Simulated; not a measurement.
Geometry optimisation, RKS PBE-D4/STO-3G.

input.yaml

```yaml
crystal:
  periodic: [false, false, false]
  atoms:
    - { symbol: C, position_ang: [-0.1121, -2.0335, -0.2508] }
    - { symbol: B, position_ang: [-0.8169, -0.9414, 0.7348] }
    - { symbol: O, position_ang: [-1.41, 0.3162, 0.2167] }
    - { symbol: Si, position_ang: [-0.0582, 1.5066, 0.3774] }
    - { symbol: "N", position_ang: [1.1425, 1.1906, -0.8602] }
    - { symbol: F, position_ang: [-0.7931, 3.0429, 0.1298] }
    - { symbol: H, position_ang: [-0.6982, -2.9403, -0.2119] }
    - { symbol: H, position_ang: [-0.1522, -1.5768, -1.3059] }
    - { symbol: H, position_ang: [0.898, -2.1516, 0.0731] }
    - { symbol: H, position_ang: [-0.9075, -1.2056, 1.9064] }
    - { symbol: H, position_ang: [0.4515, 1.4567, 1.7495] }
    - { symbol: H, position_ang: [1.8411, 1.9935, -0.7499] }
    - { symbol: H, position_ang: [0.6355, 1.308, -1.7942] }
basis:
  gaussian: { orbitals: STO-3G }
hamiltonian:
  xc: pbe
  dispersion: d4
relax:
  f_tol: 0.02
  max_steps: 40
scf:
  lower_state_search: "off"
```

Command:

```bash
$ dft run input.yaml --threads 1 --pin off --max-ram 2048MiB --backend cpu --events-out ev --progress --plain --runs-dir out
```

Q: Where does it end, and by what steps?

A: The forces met the threshold. Limits of this set-up: minimal basis. After 16 steps the energy has fallen by 1.459 eV; H9 moved furthest, 1.21 Å.

```csv
step,energy less start (eV),largest force component (eV/Å),accepted
0,0.0000,3.504,yes
1,-0.6019,1.953,yes
2,-0.8666,0.646,yes
3,-1.0097,0.547,yes
4,-1.1447,0.598,yes
5,-1.2557,0.628,yes
6,-1.2878,1.517,yes
7,-1.4072,0.631,yes
8,-1.4416,0.202,yes
9,-1.4475,0.207,yes
10,-1.4547,0.139,yes
11,-1.4568,0.125,yes
12,-1.4578,0.101,yes
13,-1.4584,0.069,yes
14,-1.4587,0.032,yes
15,-1.4588,0.035,yes
16,-1.4589,0.014,yes
```

```xyz
13
Properties=species:S:1:pos:R:3
C -0.637 -2.490 -0.168
B -0.291 -1.063 0.440
O -0.414 0.030 -0.349
Si -0.028 1.616 0.257
N 1.442 2.077 -0.589
F -1.370 2.478 -0.144
H -1.430 -2.986 0.425
H -0.971 -2.452 -1.220
H 0.246 -3.157 -0.115
H 0.062 -0.981 1.573
H 0.239 1.654 1.697
H 1.886 2.942 -0.183
H 1.287 2.295 -1.609
```

Whether the end is a true minimum wasn't checked by a vibrational analysis.

Run time: 40 s on 1 thread of Intel(R) Xeon(R) 6975P-C (Granite Rapids), on a shared host, peak memory 0.22 GiB.
